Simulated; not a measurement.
Reactions of CH$_{4}$AlClO$_{2}$ (`C[O][Al]([OH])[Cl]`).

Program: an electronic-structure code. Geometries: PBE0-D4/def2-TZVP. ΔE: electronic, gas phase. CBS: MP2 limit from def2 TZ/QZ plus the TZ coupled-cluster correction, frozen cores. This one scheme is used for every species, atoms too. DFT in def2-TZVPP. No spin–orbit coupling; open shells (•) take unrestricted orbitals. Spin–orbit coupling would lower the free atoms: a little for Cl. Bonds to Br, Ga are less sure, by a few kJ/mol each and by 10 to 20 or more in all where they break to atoms, as the def2 sets lack core-valence functions. Scalar relativity is left out up to krypton. One conformer a species, not always the lowest.

| reaction | ωB97M-V (kcal/mol) | r2SCAN-D4 (kcal/mol) |
| --- | --- | --- |
| `C[O][Al]([OH])[Cl]` + HBr → `C[O][Al]([OH])[Br]` + HCl | 0.1 | 0.2 |
| `C[O][Al]([OH])[Cl]` + CH₃OH → `C[O][Al]([Cl])[O]C` + H₂O | 0.8 | 1.0 |
| `C[O][Al]([OH])[Cl]` → `C[O][Al][OH]`• + Cl• | 123.5 | 118.9 |
| `C[O][Al]([OH])[Cl]` + `NB(F)S` → `CNB(F)S` + `[OH][Al]([OH])[Cl]` | -6.0 | -6.0 |
| `C[O][Al]([OH])[Cl]` + H₂O → `C[O][Al]([OH])[OH]` + HCl | 6.7 | 7.0 |
| `C[O][Al]([OH])[Cl]` + `C[CH2][Ga]([F])[SH]` → `C[CH2][Al]([OH])[Cl]` + `C[O][Ga]([F])[SH]` | 18.1 | 18.2 |
| `C[O][Al]([OH])[Cl]` + H–F → `C[O][Al]([OH])[F]` + HCl | -4.5 | -4.4 |
| `C[O][Al]([OH])[Cl]` + H₂S → `C[O][Al]([OH])[SH]` + HCl | 13.3 | 12.9 |
| `C[O][Al]([OH])[Cl]` + `CCl` → `C[O][Al]([OH])[CH2]Cl` + HCl | 38.7 | 39.7 |
| `C[O][Al]([OH])[Cl]` + H–F → `[OH][Al]([F])[Cl]` + CH₃OH | -11.4 | -11.6 |

**Question.** Give the CCSD(T)/CBS values in the same order. (An estimate is asked.)

**Answer.** Computed: -0.4, 0.2, 122.3, -6.8, 7.0, 19.2, -4.2, 12.8, 39.2, -11.0 kcal/mol.

Largest T1 diagnostic: 0.016, for `C[O][Al][OH]`•.

Wall times of runs on species here (2 to 12 atoms): PBE0-D4/def2-TZVPP single point (22 runs), 0.15 to 5.5 s each on 2 to 4 threads, plus one NVIDIA H100 GPU for 2 of the runs; PBE0-D4/def2-TZVP vibrational analysis (18 runs), 0.8 s to 4 min each on 2 to 4 threads, plus one NVIDIA H100 GPU for one of the runs. They ran on various AMD EPYC, Arm Neoverse and Intel Xeon processors (where recorded). Some hosts and some GPUs were shared with other jobs. The program was a development build.
